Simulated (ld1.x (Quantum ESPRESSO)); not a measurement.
**Transferability test, PAW potential for Pa**

Pa, PAW, made with ld1.x (Quantum ESPRESSO) 7.5 (PW91, fully relativistic). Core [Xe] 4f14 5d10, reference 5f2 6s2 6p6 6d1 7s2 7p0. Waves: 6s (bound): rcut 2.05, rcutus 2.55 bohr; 7s (bound): rcut 2.05, rcutus 2.55 bohr; 6p (bound): rcut 2.70, rcutus 3.06 bohr; 7p (bound, empty): rcut 2.70, rcutus 3.06 bohr; 6d (bound): rcut 2.45, rcutus 3.25 bohr; 6d channel at 0.4 Ry: rcut 2.45, rcutus 3.25 bohr; 5f (bound): rcut 1.75, rcutus 1.90 bohr; 5f channel at 0.85 Ry: rcut 1.75, rcutus 1.90 bohr. Local part: all-electron potential smoothed inside 2.55 bohr (lloc = -2). Core correction: Bessel-smoothed model core, default radius (core density twice the valence density). Augmentation charge: PSQ, inside the norm-conserving radii.

Open shells are filled in proportion to 2j + 1 (rel_dist='average').

Energies are relative to the spin-unpolarised reference configuration 5f2 6s2 6p6 6d1 7s2 7p0; without spin polarisation the order of configurations can differ from experiment. Not all tests gave a result: test run stopped at test 4 of 7 (negative rho).

```tsv
valence configuration	charge	ΔE all-electron (eV)	error AE − PS (meV)
5f2 6s2 6p6 6d1 7s1 7p0	+1	6.643	+1.3
5f2 6s2 6p6 6d1 7s0 7p0	+2	18.501	+4.3
5f2 6s2 6p6 6d0 7s0 7p0	+3	36.420	+7.5
```

Levels in the configuration 5f2 6s2 6p6 6d0 7s0 7p0:

```json
{"level": "5f j=5/2", "all-electron (eV)": "-24.578", "pseudo (eV)": "-24.660"}
{"level": "5f j=7/2", "all-electron (eV)": "-23.826", "pseudo (eV)": "-23.903"}
{"level": "6s j=1/2", "all-electron (eV)": "-67.664", "pseudo (eV)": "-67.713"}
{"level": "6p j=1/2", "all-electron (eV)": "-50.565", "pseudo (eV)": "-50.603"}
{"level": "6p j=3/2", "all-electron (eV)": "-42.104", "pseudo (eV)": "-42.127"}
```

The ghost test of this file was not conclusive.

Cost: the calculation behind this needed 3.8 s of wall time on one thread (processor not recorded).
